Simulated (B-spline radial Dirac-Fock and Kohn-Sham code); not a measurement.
**Characteristic X-ray lines: Ds⁷⁶⁺**

System: darmstadtium as Ds⁷⁶⁺, [Ar] 3d10 4s2 4p4 (predicted ground configuration).

These are calculated numbers from a radial B-spline solver; the model is ΔSCF Dirac-Fock with Breit, self-energy and vacuum polarisation, finite nucleus, configuration average. A line energy is the difference of two single-hole energies; the list is a selection of electric-dipole transitions between resolved j subshells. The model has no electron correlation.

| line | energy (eV) | wavelength (Å) |
| --- | --- | --- |
| K-M2 | 172598.8 | 0.071834 |
| K-L2 | 145993.6 | 0.084924 |
| L2-N1 | 33854.7 | 0.36622 |
| L2-M4 | 29739.6 | 0.41690 |
| L1-M2 | 27660.1 | 0.44824 |
| L2-M1 | 26127.7 | 0.47453 |
